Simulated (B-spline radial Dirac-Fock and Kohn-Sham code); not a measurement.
## Cf³²⁺: L2-M23M23 lines in intermediate coupling

System: Cf³²⁺, 1s2 2s2 2p6 3s2 3p6 3d10 4s2 4p6 4d10 4f14 5s2 5p4.

Input of the calculation (task.json; shells as n, l, electrons):

```json
{"items": [{
  "Z": 98,
  "q": 32,
  "cfg": [[1, 0, 2], [2, 0, 2], [2, 1, 6], [3, 0, 2], [3, 1, 6], [3, 2, 10], [4, 0, 2], [4, 1, 6], [4, 2, 10], [4, 3, 14], [5, 0, 2], [5, 1, 4]],
  "A": 251,
  "rrms": 5.8435,
  "do": ["binding", "quiet", "double"]
}]}
```

Command: `python xray_run.py task.json out`

Calculated with a B-spline atomic structure program, using multi-electron Dirac-Fock with separately optimised hole states, Breit and Lamb-shift corrections added in first order. The two-hole levels come from diagonalising the Coulomb interaction among the jj configurations; intensities are independent-particle Coulomb rates. Kinetic energies are from the vacuum level. The model has no electron correlation. Open outer shells are spectators and are not coupled to the holes.

```csv
kinetic energy (eV),J,leading jj holes (weight),leading LS term (weight),intensity (%)
11295.5,0,M2M2 (1.00),³P0 (0.66),29.8
12544.3,2,M2M3 (1.00),¹D2 (0.67),47.3
12557.5,1,M2M3 (1.00),³P1 (1.00),21.9
13764.8,0,M3M3 (1.00),¹S0 (0.66),0.5
13791.6,2,M3M3 (1.00),³P2 (0.67),0.4
```

The strongest line, by its leading LS label ¹D2, lies at 12544.3 eV. The mean weight of the leading component is 1.00 in jj and 0.73 in LS coupling, so jj labels describe these levels better.
